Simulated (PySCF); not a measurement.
**From a computed spectrum to the compound**

A species of 10 atoms with charge 0 has these harmonic modes (BP86, small Gaussian bases with core potentials, PySCF 2.14.0):

| cm⁻¹ | km/mol | symmetry |
| --- | --- | --- |
| 55 | 0.2 | e' |
| 55 | 0.2 | e' |
| 66 | 0.7 | a2'' |
| 178 | 0.0 | e'' |
| 178 | 0.0 | e'' |
| 187 | 0.0 | a2' |
| 248 | 70.2 | e' |
| 248 | 70.2 | e' |
| 250 | 51.6 | a2'' |
| 384 | 0.0 | a1' |
| 400 | 52.2 | e' |
| 400 | 52.2 | e' |
| 662 | 0.0 | a2' |
| 663 | 59.7 | e' |
| 663 | 59.7 | e' |
| 696 | 0.0 | e'' |
| 696 | 0.0 | e'' |
| 698 | 99.5 | a2'' |
| 2050 | 0.0 | a1' |
| 2050 | 44.0 | e' |
| 2050 | 44.0 | e' |
| 3376 | 74.7 | e' |
| 3376 | 74.7 | e' |
| 3376 | 0.0 | a1' |

Which species is it, and in which structure?

Tl(CCH)3 (singlet):
```xyz
10

Tl    0.0000    0.0000    0.0000
C     2.1339    0.0000    0.0000
C     3.3641    0.0000    0.0000
H     4.4477    0.0000    0.0000
C    -1.0669    1.8480    0.0000
C    -1.6821    2.9134    0.0000
H    -2.2238    3.8518    0.0000
C    -1.0670   -1.8480    0.0000
C    -1.6821   -2.9134    0.0000
H    -2.2239   -3.8518    0.0000
```
Ideal gas at 298.15 K and 1 bar: S = 415.6 J/(mol K), Cp = 144.1 J/(mol K), H − H(0 K) = 29.2 kJ/mol (rigid rotor, harmonic modes, spin degeneracy alone; the modes under 60 cm⁻¹ make these uncertain). 
 The answer isn't unique; the calculation gave this one.

The PySCF run behind this (10 atoms in its input) took 80 s (wall time) on 2 threads of AMD EPYC 9B14 (Zen 4). The host was shared, so the time is rough.
